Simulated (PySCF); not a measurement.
Ga(OH)3(OH2) (GaH5O4), SMILES O.[OH][Ga]([OH])[OH] (of its parts, which are bonded in the computed structure), neutral, multiplicity 1.

The structure is a stationary point at PBE-D3(BJ)/def2-SVP. The structure was generated by enumeration; whether it is a known compound was not checked. Other conformers were not sampled.

The numbers are results of PBE-D3(BJ)/def2-SVP in PySCF, not measurements.

Frequencies are harmonic and unscaled.

Computed vibrational spectrum:
```json
[
 {"mode": "1", "ν (cm⁻¹)": "65", "IR (km/mol)": "9.6", "moving atoms (share of kinetic energy)": "O 71 %, H 21 %, Ga 9 %"},
 {"mode": "2", "ν (cm⁻¹)": "131", "IR (km/mol)": "5.2", "moving atoms (share of kinetic energy)": "O 79 %, H 12 %, Ga 9 %"},
 {"mode": "3", "ν (cm⁻¹)": "159", "IR (km/mol)": "30.0", "moving atoms (share of kinetic energy)": "O 70 %, H 20 %, Ga 10 %"},
 {"mode": "4", "ν (cm⁻¹)": "172", "IR (km/mol)": "19.6", "moving atoms (share of kinetic energy)": "O 63 %, Ga 20 %, H 17 %"},
 {"mode": "5", "ν (cm⁻¹)": "212", "IR (km/mol)": "12.0", "moving atoms (share of kinetic energy)": "H 50 %, O 35 %, Ga 15 %"},
 {"mode": "6", "ν (cm⁻¹)": "240", "IR (km/mol)": "141.6", "moving atoms (share of kinetic energy)": "O 45 %, H 44 %, Ga 11 %"},
 {"mode": "7", "ν (cm⁻¹)": "260", "IR (km/mol)": "18.0", "moving atoms (share of kinetic energy)": "H 63 %, O 31 %"},
 {"mode": "8", "ν (cm⁻¹)": "277", "IR (km/mol)": "27.1", "moving atoms (share of kinetic energy)": "H 85 %, O 14 %"},
 {"mode": "9", "ν (cm⁻¹)": "318", "IR (km/mol)": "64.6", "moving atoms (share of kinetic energy)": "O 54 %, H 34 %, Ga 12 %"},
 {"mode": "10", "ν (cm⁻¹)": "451", "IR (km/mol)": "103.1", "moving atoms (share of kinetic energy)": "H 93 %"},
 {"mode": "11", "ν (cm⁻¹)": "600", "IR (km/mol)": "27.4", "moving atoms (share of kinetic energy)": "O 93 %"},
 {"mode": "12", "ν (cm⁻¹)": "622", "IR (km/mol)": "165.4", "moving atoms (share of kinetic energy)": "H 76 %, O 23 %"},
 {"mode": "13", "ν (cm⁻¹)": "657", "IR (km/mol)": "123.3", "moving atoms (share of kinetic energy)": "O 75 %, Ga 20 %"},
 {"mode": "14", "ν (cm⁻¹)": "696", "IR (km/mol)": "100.7", "moving atoms (share of kinetic energy)": "O 69 %, Ga 24 %"},
 {"mode": "15", "ν (cm⁻¹)": "776", "IR (km/mol)": "44.8", "moving atoms (share of kinetic energy)": "H 89 %, O 10 %"},
 {"mode": "16", "ν (cm⁻¹)": "804", "IR (km/mol)": "137.7", "moving atoms (share of kinetic energy)": "H 92 %, O 8 %"},
 {"mode": "17", "ν (cm⁻¹)": "820", "IR (km/mol)": "188.6", "moving atoms (share of kinetic energy)": "H 91 %"},
 {"mode": "18", "ν (cm⁻¹)": "845", "IR (km/mol)": "107.3", "moving atoms (share of kinetic energy)": "H 88 %, O 9 %"},
 {"mode": "19", "ν (cm⁻¹)": "1581", "IR (km/mol)": "45.9", "moving atoms (share of kinetic energy)": "H 94 %"},
 {"mode": "20", "ν (cm⁻¹)": "3378", "IR (km/mol)": "162.2", "moving atoms (share of kinetic energy)": "H 95 %"},
 {"mode": "21", "ν (cm⁻¹)": "3658", "IR (km/mol)": "95.5", "moving atoms (share of kinetic energy)": "H 94 %"},
 {"mode": "22", "ν (cm⁻¹)": "3739", "IR (km/mol)": "46.0", "moving atoms (share of kinetic energy)": "H 94 %"},
 {"mode": "23", "ν (cm⁻¹)": "3743", "IR (km/mol)": "38.8", "moving atoms (share of kinetic energy)": "H 94 %"},
 {"mode": "24", "ν (cm⁻¹)": "3748", "IR (km/mol)": "41.3", "moving atoms (share of kinetic energy)": "H 94 %"}
]
```
